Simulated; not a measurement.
```xyz
9

Cl    0.4120    0.8141   -2.3463
C     0.6096    0.5723   -0.5944
Si    1.2160   -1.2078   -0.0733
Si   -0.9283    0.0809    0.2949
H     1.1806    1.3908   -0.1668
H     1.3329   -0.7256    1.3750
H    -0.5062   -1.4742    0.3680
H    -2.1542   -0.0281   -0.5236
H    -1.1624    0.5775    1.6664
```

Charge 0, multiplicity 1.

(1) List the r2SCAN/def2-TZVPP orbital energies in eV (the Gaussian-basis code of the program). (Estimate.)

Results:

(1) The program gave: Occupied: -2753.35, -1792.01, -1791.28, -274.52, -254.69, -193.31, -193.06, -193.05, -142.46, -141.62, -97.37, -97.28, -97.28, -96.59, -96.45, -96.39, -22.25, -17.98, -14.52, -12.79, -11.58, -10.17, -9.72, -9.33, -9.03, -7.43, -6.76, -5.84. Lowest empty: -2.11, -0.91, -0.54, -0.34, 0.80, 1.20, 1.59, 1.82.
